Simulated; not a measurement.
The numbers below are computed, except where a source is named.
Q: These are the eigenvalues of the occupied orbitals of an atom or ion with whole-number occupations (eV). Code: a radial shooting solver on a logarithmic mesh with Libxc functionals. Model: scalar-relativistic Kohn-Sham, PBE, spin-polarised, spherical densities, finite nucleus; Fermi nuclear charge, rms radius of each element as measured or else 0.836 A^(1/3) + 0.57 fm.

| orbital | eigenvalue |
|---|---|
| 1s down | -174161.1 |
| 1s up | -174161.1 |
| 2s up | -34853.19 |
| 2s down | -34853.05 |
| 2p up | -26864.25 |
| 2p down | -26864.13 |
| 3s up | -9265.872 |
| 3s down | -9265.827 |
| 3p up | -7121.765 |
| 3p down | -7121.719 |
| 3d up | -5715.262 |
| 3d down | -5715.170 |
| 4s up | -2611.508 |
| 4s down | -2611.399 |
| 4p up | -1916.481 |
| 4p down | -1916.385 |
| 4d up | -1380.668 |
| 4d down | -1380.552 |
| 4f up | -867.9359 |
| 4f down | -867.8249 |
| 5s up | -674.0482 |
| 5s down | -673.7783 |
| 5p up | -445.5951 |
| 5p down | -445.3660 |
| 5d up | -254.3743 |
| 5d down | -254.1520 |
| 6s up | -140.9918 |
| 6s down | -139.7551 |
| 6p up | -83.4559 |
| 6p down | -81.0863 |
| 5f up | -79.1380 |
| 5f down | -78.5687 |
| 6d up | -38.7828 |
| 7d up | -14.9089 |

Which element is it, and in what charge state? The configuration may be excited. Open shells, if any, are filled with parallel spins first.

A: Z = 108, hassium, charge +3: Hs3+ in [Rn] 5f14 6d4 7d1. The list shows which subshells hold electrons but not how many an open one holds; the 1s level, -6400.3 hartree, gives Z - s = 113.1 by -(Z - s)^2/2, which with screening and relativity narrows Z to a few neighbours, and the depths of the outer levels then fix element, charge and occupations together.

Timing: the calculation behind this took 0.39 s on one thread (processor not recorded).
